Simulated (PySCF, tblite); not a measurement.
C9H7N.
InChI=1S/C9H7N/c10-8-4-7-9-5-2-1-3-6-9/h1-2,6H,3,5H2

Theory: PBE0/pcSseg-1 in PySCF (dipole) on a GFN2-xTB geometry, gas phase.

Take the most abundant isotopes and a rigid rotor. 

Task: What are A, B and C (MHz)?

Result: Ia = 101.24, Ib = 898.19, Ic = 993.23 u·Å²; 505379 MHz·u·Å²/I gives A = 4992, B = 562.7, C = 508.8 MHz.

Task: What kind of rotor is it?

Result: A near-prolate asymmetric top. Ray's parameter κ = (2B − A − C)/(A − C) = -0.976; −1 is the prolate and +1 the oblate limit.

Task: What does the inertial defect say?

Result: Not planar: Δ = Ic − Ia − Ib = -6.20 u·Å². For a rigid frame Δ = −2 Σ m c², so Σ m c² = 3.10 u·Å² lies off the ab plane, practically all of it from hydrogen. The atom farthest from that plane is 0.88 Å away.

Task: Give the other two planar moments, Paa and Pbb, and the rms extents of the mass along the axes.

Result: Paa = Σ m a² = (Ib + Ic − Ia)/2 = 895.09 and Pbb = Σ m b² = (Ia + Ic − Ib)/2 = 98.14 u·Å². With the mass M = 129.06 u, the rms extents √(P/M) along a, b and c are 2.63, 0.87, 0.16 Å.

Task: Where do the levels up to J = 4 lie, in cm⁻¹?

Result: Above 0(0,0):
J = 1: 1(0,1) 0.0357, 1(1,1) 0.1835, 1(1,0) 0.1853
J = 2: 2(0,2) 0.1072, 2(1,2) 0.2532, 2(1,1) 0.2586, 2(2,1) 0.7018, 2(2,0) 0.7018
J = 3: 3(0,3) 0.2144, 3(1,3) 0.3577, 3(1,2) 0.3685, 3(2,2) 0.8090, 3(2,1) 0.8091, 3(3,1) 1.5522, 3(3,0) 1.5522
J = 4: 4(0,4) 0.3572, 4(1,4) 0.4970, 4(1,3) 0.5150, 4(2,3) 0.9520, 4(2,2) 0.9522, 4(3,2) 1.6952, 4(3,1) 1.6952, 4(4,1) 2.7356, 4(4,0) 2.7356
Those of J = 1 are B + C, A + C and A + B.

Task: Which lines would a microwave search look for?

Result: The dipole components are |μa| = 5.93 D, |μb| = 0.36 D, |μc| = 0.00 D; the mirror of this Cs structure is the ab plane, so μc vanishes by symmetry and there are no c-type lines. The squared components, which scale the intensities, stand as 1.00 : 0.00 (a : b). Some lines, for components of 0.1 D or more:

```
type  branch         J(Ka,Kc)    MHz  lower level (cm⁻¹)
   a       R  2(1,1) ← 1(1,0)   2197               0.185
   a       R  3(1,3) ← 2(1,2)   3133               0.253
   a       R  3(0,3) ← 2(0,2)   3213               0.107
   a       R  3(2,1) ← 2(2,0)   3216               0.702
   a       R  3(1,2) ← 2(1,1)   3295               0.259
   b       Q  1(1,0) ← 1(0,1)   4483               0.036
   b       Q  2(1,1) ← 2(0,2)   4537               0.107
   b       Q  3(1,2) ← 3(0,3)   4620               0.214
   b       R  1(1,1) ← 0(0,0)   5501               0.000
   b       R  2(1,2) ← 1(0,1)   6518               0.036
   b       R  3(1,3) ← 2(0,2)   7509               0.107
   b       Q  3(2,1) ← 3(1,2)  13209               0.368
   b       Q  2(2,0) ← 2(1,1)  13288               0.259
   b       Q  3(2,2) ← 3(1,3)  13530               0.358
   b       R  2(2,1) ← 1(1,0)  15484               0.185
   b       R  3(2,1) ← 2(1,2)  16666               0.253
   b       Q  3(3,0) ← 3(2,1)  22278               0.809
   b       Q  3(3,1) ← 3(2,2)  22281               0.809
   b       R  3(3,1) ← 2(2,0)  25495               0.702
```

Task: Estimate the classical rotational partition function at 25 K, 50 K and 100 K.

Result: Point group Cs, symmetry number σ = 1; q = (√π/σ)·√((kT/h)³/(ABC)), k/h = 20836.6 MHz/K: 17600 at 25 K, 49900 at 50 K, 141000 at 100 K.

Its GFN2-xTB frequencies are all real (lowest 18 cm⁻¹). No vibrational averaging or centrifugal distortion is included, and the geometry carries the error of its method. Quadrupole hyperfine structure (14N) is left out.

Wall-clock with 17 atoms in the input: PBE0/pcSseg-1 NMR shielding in PySCF, 78 s, on one thread of Arm Neoverse N1. The hosts were shared with other jobs.
